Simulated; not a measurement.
Computed with an electronic-structure code on PBE0-D4/def2-TZVP structures; ΔE is electronic, products minus reactants. CBS: MP2 limit from def2 TZ/QZ plus the TZ coupled-cluster correction, frozen cores. This one scheme is used for every species. DFT in def2-TZVPP. B3LYP here is the variant with VWN-RPA as its local correlation; programs differ in this. def2 core potentials past Kr. For Te outer-core shells are correlated without core-valence functions, which leaves a few kJ/mol of doubt a bond. Each species was taken in one conformer, which may not be the lowest.

Reaction (formal exchange of groups at a Te–Si bond): `F[SiH2][TeH]` + `N=C(N)F` → `N=C(N)[TeH]` + `F[SiH2]F`

`F[SiH2][TeH]`:

Z-matrix (Å, degrees):
```
Si
Te 1 2.474
F 1 1.599 2 112.5
H 1 1.480 2 106.5 3 -118.1
H 1 1.479 2 110.5 3 119.5
H 2 1.657 1 91.2 3 -78.4
```

`N=C(N)F`:

Cartesian coordinates in Å:
```
N -1.347 -0.340 0.072
C -0.196 0.041 -0.236
N 0.941 -0.202 0.461
F 0.096 0.733 -1.358
H -2.026 -0.094 -0.638
H 0.810 -0.548 1.395
H 1.721 0.410 0.304
```

`N=C(N)[TeH]`:

Cartesian coordinates in Å:
```
N -0.393 -1.357 -0.116
C -0.044 -0.148 -0.175
N -0.681 0.757 -0.974
Te 1.663 0.758 0.798
H 0.243 -1.941 0.411
H -1.518 0.407 -1.419
H -0.716 1.713 -0.663
H 1.446 -0.189 2.138
```

`F[SiH2]F`:

Cartesian coordinates in Å:
```
F 1.500 0.405 -0.039
Si -0.039 0.023 -0.030
F -0.248 -1.145 1.021
H -0.810 1.198 0.415
H -0.404 -0.480 -1.367
```

Is it downhill or uphill in electronic energy at CCSD(T)/CBS, and by how much? (Estimate.)

The program gave: Downhill: ΔE = -103.3 kJ/mol.

What do these levels give: BLYP-D4, B97M-V, PBE0-D4, B3LYP-D4, ωB97X-V, B2PLYP, r2SCAN, HF/def2-TZVPP, CCSD/def2-TZVPP, MP2/def2-QZVPP, SCS-MP2/def2-QZVPP, HF/CBS(def2)? (An estimate is asked.)

The calculation gave: BLYP-D4 -99.7, B97M-V -89.3, PBE0-D4 -76.8, B3LYP-D4 -93.7, ωB97X-V -80.9, B2PLYP -98.0, r2SCAN -86.7, HF/def2-TZVPP -80.0, CCSD/def2-TZVPP -97.1, MP2/def2-QZVPP -111.8, SCS-MP2/def2-QZVPP -110.6, HF/CBS(def2) -83.7 kJ/mol.

What do rigid-rotor, harmonic-oscillator terms from PBE0-D4/def2-TZVP frequencies (298.15 K, 1 bar) make of the CCSD(T)/CBS value? (Estimate.)

Computed: ΔZPE = +0.4 kJ/mol, ΔH = -103.2 kJ/mol, ΔS = -9 J/(mol·K), ΔG = -100.6 kJ/mol.

Largest T1 diagnostic among the species: 0.014.

In def2-TZVPP, CCSD(T) changes the Hartree–Fock value by −20.7 kJ/mol (the triples alone add −3.6 kJ/mol) and MP2 changes it by −29.1 kJ/mol. The D4 term adds −3.8 kJ/mol with B3LYP and −1.9 kJ/mol with PBE0; it sums over pairs of atoms, weighted by their polarisabilities, and B3LYP, whose exchange is more repulsive, gets the larger term.

Wall-clock times of runs on species here (5 to 8 atoms): BLYP-D4/def2-TZVPP single point (4 runs), 0.45 to 2 s each on 2 to 4 threads; B3LYP-D4/def2-TZVPP single point (4 runs), 0.75 to 4 s each on 2 to 4 threads; B97M-V/def2-TZVPP single point (4 runs), 1.9 to 9 s each on 2 to 4 threads; CCSD(T)/def2-QZVPP single point, 11 s on 4 threads; PBE0-D4/def2-TZVP relaxation (4 runs), 2.6 to 44 s each on 2 to 4 threads; PBE0-D4/def2-TZVP vibrational analysis (4 runs), 4.1 s to 1.8 min each on 2 to 4 threads. They ran on Arm Neoverse V1 or Arm Neoverse V2. The hosts were shared, and the program was a development build.
